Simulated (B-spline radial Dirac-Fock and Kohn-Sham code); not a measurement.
**Form factor and incoherent scattering function of Np⁵⁺**

System: neptunium as Np⁵⁺, [Rn] 5f2.

Input file task.json (cfg lists n, l and occupation; rrms is the nuclear radius in fm):

```json
{"items": [{
  "Z": 93,
  "q": 5,
  "cfg": [[1, 0, 2], [2, 0, 2], [2, 1, 6], [3, 0, 2], [3, 1, 6], [3, 2, 10], [4, 0, 2], [4, 1, 6], [4, 2, 10], [4, 3, 14], [5, 0, 2], [5, 1, 6], [5, 2, 10], [5, 3, 2], [6, 0, 2], [6, 1, 6]],
  "A": 237,
  "rrms": 5.7436,
  "do": ["scatter"],
  "s": [0.0, 0.08, 0.09, 0.1, 0.12, 0.14, 0.17, 0.19, 0.23, 0.26, 0.31, 0.36, 0.42, 0.49, 0.58, 0.67, 0.79, 0.92, 1.07, 1.26, 1.47, 1.71, 2.0],
  "pz": [0, 0.1, 0.2, 0.3, 0.4, 0.5, 0.6, 0.8, 1.0, 1.2, 1.4, 1.6, 1.8, 2.0, 2.5, 3.0, 4.0, 5.0, 7.0, 10.0, 15.0, 20.0, 30.0, 40.0, 60.0, 100.0],
  "hv_scatter": [1000, 2000, 17479.3, 20000, 50000, 100000, 200000, 500000]
}]}
```

Run with: `python xray_run.py task.json out`

Model: Dirac-Fock densities. Program: an atomic code on a B-spline grid. f₀ is the Fourier transform of the spherical electron density, S the Waller-Hartree incoherent function, and s = sin θ/λ.

```csv
s (Å⁻¹),f₀,S
0,88.000,0.000
0.08,86.019,1.904
0.09,85.517,2.357
0.1,84.967,2.840
0.12,83.739,3.878
0.14,82.363,4.978
0.17,80.087,6.679
0.19,78.472,7.816
0.23,75.130,10.060
0.26,72.614,11.703
0.31,68.561,14.351
0.36,64.806,16.853
0.42,60.744,19.601
0.49,56.557,22.468
0.58,51.839,25.824
0.67,47.676,28.999
0.79,42.820,32.982
0.92,38.349,36.915
1.07,34.033,40.912
1.26,29.500,45.117
1.47,25.331,48.884
1.71,21.465,52.558
2,18.016,56.507
```

f₀ starts at the number of electrons, 88, and has fallen to half at s ≈ 0.76 Å⁻¹. The sum of ⟨r²⟩ over the electrons is 43.59 bohr².

Values without a named source are computed, but for edge energies of neutral atoms, which are taken from tables.
